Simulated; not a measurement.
Trial structure: [TiCl3(OH)]+, start shape: trigonal monopyramidal, O at the apex.

```xyz
6

Ti    -0.0033     0.0089    -0.7159
Cl    -1.0661    -1.8319    -0.7159
Cl    -1.0681     1.8530    -0.7159
Cl     2.1239     0.0089    -0.7159
O     -0.0033     0.0089     0.9521
H      0.0170    -0.0477     1.9116
```
Charge +1, spin multiplicity 2.

Q: Does this structure survive relaxation with PBE/def2-TZVP, unrestricted, and what comes out?

A: After 12 energy evaluations the energy has fallen by 1.10 eV and the intended bonds are there, in a shape that is tetrahedral. The end point (Cs): first-order saddle, 46i cm⁻¹. The lowest imaginary mode moves mainly Cl2, Cl3, Cl4, H6, Ti1. The symmetry of the start probably held the run here.
Displaced along the imaginary mode, the structure relaxes by a further 0.060 eV and now the bonds are those of the previous point, in a shape that is four-coordinate with largest angles of 115° and 115° (now against before: Cl–Ti 2.14/2.27 against 2.22/2.23 Å; sorted bond angles differing by up to 27°, perhaps another electronic state). The end point (Cs): minimum.

Final geometry:
```xyz
6

Ti    -0.0862     0.1332    -0.2512
Cl    -0.5935    -1.7938    -1.3452
Cl    -1.0970     1.8869    -0.9549
Cl     1.8448    -0.3837    -1.3338
O     -0.0140    -0.0054     1.4710
H     -0.1443     0.2122     2.4144
```

At the end point <S²> = 0.76. The multiplicity was held at 2; other spin states were not compared, and one may lie lower. Bonds are judged by distance (1.2 times the sum of covalent radii, 1.32 for bridging hydrogen, 1.5 where pieces are held stiffly; atoms across a flat four-ring of two O, N, S or halogen bridges, and doubly bridged s-block atoms, are not joined).
